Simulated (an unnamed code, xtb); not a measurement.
Pulling on the Sn1–H2 bond in CH4Sn (SMILES [CH3][SnH]) (multiplicity 1 held, fragments rigid). Energies count from the point at 1.787 Å.
Geometry at that point (charge 0, multiplicity 1):
```xyz
6

Sn     0.010     0.251     0.245
H     -0.346     1.413    -1.065
C     -0.013    -1.456    -1.158
H      0.737    -1.294    -1.936
H     -0.987    -1.503    -1.653
H      0.184    -2.403    -0.657
```

Restricted levels (R-, RO-) in cc, def2 and unpolarised 6-31G sets keep to the state of the molecule at rest. Unrestricted levels (U-) break spin symmetry where that is lower. Active spaces are followed from a long bond inwards. Levels need not reach the same state.

Cores are frozen in the correlated methods. Filled d and f shells under p-block atoms count as core.

Codes used: unnamed code; xtb for the GFN methods. Values without a source in brackets are computed. In def2 rows elements past Kr take small-core potentials, without spin–orbit coupling. The GFN methods have no spin term and hold the electronic entropy of 300 K.

```json
[
 {"level": "GFN2-xTB", "energy at R = 5.720 Å (kcal/mol)": "87.99"},
 {"level": "U-HF/def2-SVP", "energy at R = 5.720 Å (kcal/mol)": "45.81"},
 {"level": "R-MP2/def2-SVP", "energy at R = 5.720 Å (kcal/mol)": "89.64"},
 {"level": "U-MP2/def2-SVP", "energy at R = 5.720 Å (kcal/mol)": "57.32"},
 {"level": "U-SCS-MP2/def2-SVP", "energy at R = 5.720 Å (kcal/mol)": "?"},
 {"level": "R-CCSD/def2-SVP", "energy at R = 5.720 Å (kcal/mol)": "68.84"},
 {"level": "R-CCSDT/def2-SVP", "energy at R = 5.720 Å (kcal/mol)": "62.64"},
 {"level": "R-CCSDT(Q)/def2-SVP", "energy at R = 5.720 Å (kcal/mol)": "61.79"},
 {"level": "FIC-MRCISD+Q on CASSCF(2,2)/def2-SVP", "energy at R = 5.720 Å (kcal/mol)": "62.26"}
]
```

At this distance restricted CCSD ends too high (68.84 kcal/mol against 62.26 from FIC-MRCISD+Q), which is a failure of the method on a closed-shell reference at a broken bond and not the bond's true energy.

Task: Fill in the missing entries.

Result: 
- U-SCS-MP2/def2-SVP, energy at R = 5.720 Å (kcal/mol): 59.30

Doubts at one or more of the structures used: a spin-contaminated determinant (U-HF/def2-SVP, U-MP2/def2-SVP, U-SCS-MP2/def2-SVP); a restricted determinant that unrestricted orbitals would lower (R-MP2/def2-SVP, R-CCSD/def2-SVP, R-CCSDT/def2-SVP, R-CCSDT(Q)/def2-SVP); other coupled-cluster roots lie near (R-CCSD/def2-SVP, R-CCSDT/def2-SVP, R-CCSDT(Q)/def2-SVP); T1 above 0.05 (R-CCSD/def2-SVP, R-CCSDT/def2-SVP, R-CCSDT(Q)/def2-SVP).
